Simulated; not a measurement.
nido-2,3-C2B4H8 (SiH3 for H, site b on B) (C₂H₁₀B₄Si). Total charge 0; singlet. Geometry PBE-D4/def2-SVP; atoms count from 1.

Cartesian coordinates in Å:
```
B 0.4139 -1.3362 -0.6001
B -1.3310 0.7322 -0.0420
B 0.1587 -0.0342 0.6144
B 0.0674 0.3483 -1.0852
C -0.7174 -1.1273 -1.6124
C -1.6210 -0.0562 -1.3233
Si 1.4219 0.6562 2.0267
H -0.6758 -1.5370 -2.6349
H 1.4164 -1.9978 -0.7155
H -1.7826 1.7942 0.3103
H 1.3242 -0.1491 3.2982
H 1.1039 2.0881 2.3671
H 2.8474 0.5856 1.5486
H 0.7381 1.0927 -1.7531
H -2.2610 0.3416 -2.1277
H 0.0247 -1.3856 0.6786
H -1.1278 -0.0155 1.0504
```

Another isomer (singlet) lies 0.06 eV lower at PBE0-D4/def2-TZVP; other spin states weren't run for this one.

Q: Estimate the Mulliken populations from the PBE0/def2-TZVP orbitals of the program.

A: 
| atom | charge (e) |
| --- | --- |
| B1 | -0.08 |
| B2 | -0.08 |
| B3 | -0.22 |
| B4 | -0.06 |
| C5 | -0.14 |
| C6 | -0.14 |
| Si7 | 0.00 |
| H8 | 0.13 |
| H9 | 0.03 |
| H10 | 0.04 |
| H11 | -0.02 |
| H12 | -0.02 |
| H13 | -0.02 |
| H14 | 0.05 |
| H15 | 0.13 |
| H16 | 0.20 |
| H17 | 0.20 |
Mulliken values depend strongly on the basis.

Q: And the Mayer bond orders between heavy atoms (over 0.3)?

A: B1–B3 0.54 (1.80 Å); B1–B4 0.51 (1.79 Å); B1–C5 1.09 (1.53 Å); B2–B3 0.55 (1.80 Å); B2–B4 0.50 (1.79 Å); B2–C6 1.09 (1.53 Å); B3–B4 0.69 (1.74 Å); B3–Si7 0.88 (2.02 Å); B4–C5 0.54 (1.75 Å); B4–C6 0.54 (1.75 Å); C5–C6 1.23 (1.43 Å).
